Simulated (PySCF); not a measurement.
H₃Al, charge -1, doublet, geometry from GFN2-xTB (such geometries of metal compounds can be far from the true shape) (a state made from the parent by changing its charge; the spin is typed, not shown lowest). Base run: PySCF with HF/def2-TZVP.

Geometry (Å):
```xyz
4

Al    -0.1297    -0.0145     0.0584
H      1.1913    -0.3762     1.0368
H      0.2897     1.5179    -0.4977
H      0.2054    -0.9536    -1.2978
```
Charge -1, spin multiplicity 2.
Orbitals are unrestricted.
All else is at PySCF's defaults.
Base energy -243.62713 Eh.

The base run was repeated with changes; each row names its change, and settings that it needs were set with it.

```tsv
change	ΔE vs base (kcal/mol)	<S^2>	SCF cycles
base	0.000	0.753	11
charge = -2; multiplicity = 1	140.3	0.000	9
charge = 0; multiplicity = 3	[?]	[?]	19
charge = -1; multiplicity = 4; reference = restricted open-shell	135.4	3.750	16
reference = restricted open-shell	0.478	0.750	8
charge = -1; multiplicity = 6	248.2	8.822	11
charge = 1; multiplicity = 2	252.5	0.961	20
charge = 0; multiplicity = 1	32.29	0.000	8
charge = -1; multiplicity = 4	134.1	3.760	36
```

Question: What belongs in the gaps?

Answer: 
- charge = 0; multiplicity = 3, ΔE vs base (kcal/mol): 81.2
- charge = 0; multiplicity = 3, <S^2>: 2.017

Open shells are given as the SCF converged; they aren't shown to be the lowest states, and a large step between rows can be another state.

All states are at the same geometry, so the differences are vertical. Another spin state of an ion may lie lower. Anions depend strongly on diffuse functions, and one that lies above the neutral species isn't bound at this level. A row whose <S^2> is well above S(S+1) is a mixture of spin states.
